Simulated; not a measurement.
All-electron atom: Ar in [Ar].

Method: non-relativistic Kohn-Sham, PBE, spin-polarised, spherical densities, point nucleus; computed with a radial shooting solver on a logarithmic mesh with Libxc functionals.

Energy parts (Ry):
part                       energy
total                 -1054.69226
kinetic                1053.46649
electron-nucleus      -2510.10921
Hartree                 463.32216
exchange-correlation    -61.37170

Orbitals (lengths in bohr, moments of r in powers of bohr):
1s: occ. 2; eigenvalue (Ry) -228.3293; <r> 0.08620
2s: occ. 2; eigenvalue (Ry) -21.66195; <r> 0.4163
2p: occ. 6; eigenvalue (Ry) -16.88746; <r> 0.3774
3s: occ. 2; eigenvalue (Ry) -1.76844; <r> 1.413
3p: occ. 6; eigenvalue (Ry) -0.75602; <r> 1.665

The highest occupied level is 3p at -10.286 eV. Virial ratio -V/T = 2.00116. The electron density at the nucleus is 3846 e/bohr^3. Summed over all electrons, <r^2> = 26.23 bohr^2, which gives a Langevin (diamagnetic) susceptibility term of -20.8 x 10^-6 cm^3/mol. The density falls to 0.001 e/bohr^3 at r = 3.75 bohr.

Run time: the run behind this took 0.2 s of wall time on one thread (processor not recorded).
